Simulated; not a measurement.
Ideal-gas functions of `[F][SnH][GeH3]` radical at 298.15 K and 1 bar, from a frequency run at PBE0-D4/def2-TZVP.

Molar mass 214.35 g/mol, point group C1 (symmetry number 1), electronic degeneracy 2, moments of inertia 63.681, 380.167, 433.17 u Å². Harmonic wavenumbers (cm⁻¹, unscaled): 56, 93, 201, 336, 417, 501, 549, 590, 760, 868, 875, 1818, 2138, 2157, 2172.

Use S(trans) = R[1.5 ln M + 2.5 ln T − 1.1517]; rotational temperatures θ = 24.2544 K / I; S(rot) = R[ln(√π/σ · √(T³/θAθBθC)) + 1.5]; for each mode x = 1.438777 ν̃/T, S = R[x/(eˣ − 1) − ln(1 − e⁻ˣ)] and H = RT x/(eˣ − 1); 1 cm⁻¹ = 0.0119627 kJ/mol; R = 8.31446 J/(mol·K).

Q: By hand: the entropy, in J/(mol·K).

A: Translation 175.8. Rotation: θ = 0.3809, 0.0638, 0.056 K, giving 115.7. Vibration, mode by mode: 19.22, 15.05, 8.89, 5.15, 3.77, 2.74, 2.29, 1.95, 1.01, 0.66, 0.65, 0.01, 0.00, 0.00, 0.00, in all 61.4. Electronic 5.8. Sum 358.7 J/(mol·K).

Q: By hand: H − E and G − E in kJ/mol, counted from the electronic energy.

A: Zero-point energy ½ × 13531 × 0.0119627 = 80.9; thermal vibration 9.4; translation, rotation and pV give 4 RT = 9.9. H − E = 100.2 kJ/mol, and G − E = 100.2 − 298.15 × 358.7/1000 = -6.7 kJ/mol.

Vibration gives 17 % of the entropy, 34.3 J/(mol·K) of it from the modes under 150 cm⁻¹: soft modes count most, and the harmonic formula is weakest for them. The sum counts one conformer and one mirror image; others add a mixing term.

Wall-clock times of runs on this molecule (7 atoms): PBE0-D4/def2-TZVP relaxation, 14 s; PBE0-D4/def2-TZVP vibrational analysis, 51 s. They ran on 4 threads (processor not recorded). The program was a development build.
